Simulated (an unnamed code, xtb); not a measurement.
One start, two levels: [H11Si5]+ (intended: bonds 11 H–Si, 4 Si–Si), reference geometry (rough xTB geometry).

```xyz
16

Si     0.7035     0.4866     2.1415
Si     0.0109     0.0077    -0.0364
Si    -2.3852    -0.0864     0.1419
Si     0.9574    -2.1403    -0.5802
Si     0.8465     1.8349    -1.3603
H      0.4356     1.6685     2.9758
H      1.5216    -0.2900     3.0844
H     -2.9044     1.1903     0.6224
H     -2.9181    -0.4010    -1.1789
H     -2.7156    -1.1412     1.0992
H      0.7105    -2.3847    -1.9968
H      2.3892    -2.1386    -0.2990
H      0.2989    -3.1608     0.2324
H      1.3478     2.8806    -0.4688
H      1.9366     1.3255    -2.1859
H     -0.2350     2.3492    -2.1912
```
Charge +1, spin multiplicity 1.

With GFN2-xTB in xtb 6.7.1 the first stationary point (minimum) lies 1.28 kJ/mol below the start; the intended bonds are there; point group C1.

Problem. What does B3LYP (VWN5)/def2-TZVP, restricted as run in the unnamed code give from the same start?

Solution. A different structure: the first stationary point (minimum) lies 69.2 kJ/mol below the start; it rearranges (lost Si2–Si3; formed Si1–Si3, Si2–H9); point group Cs.
Bond lengths (Å): Si1–Si2 2.353, Si1–Si3 2.323, Si1–H6 1.472, Si1–H7 1.472, Si2–Si4 2.378, Si2–Si5 2.378, Si2–H9 1.695, Si3–H8 1.474, Si3–H9 1.666, Si3–H10 1.474, Si4–H11 1.476, Si4–H12 1.477, Si4–H13 1.477, Si5–H14 1.477 (the first ones only); angles (°): Si2–Si1–Si3 71.2, Si2–Si1–H6 115.9, Si2–Si1–H7 115.9, Si3–Si1–H6 114.5, Si3–Si1–H7 114.5, H6–Si1–H7 116.8, Si1–Si2–Si4 117.2, Si1–Si2–Si5 117.3, Si1–Si2–H9 89.4, Si4–Si2–Si5 123.3, Si4–Si2–H9 97.6, Si5–Si2–H9 97.7, Si1–Si3–H8 121.0, Si1–Si3–H9 91.2 (the first ones only).  Bonds are judged by distance (1.2 times the sum of covalent radii, 1.32 for bridging hydrogen, 1.5 where pieces are held stiffly; atoms across a flat four-ring of two O, N, S or halogen bridges, and doubly bridged s-block atoms, are not joined).
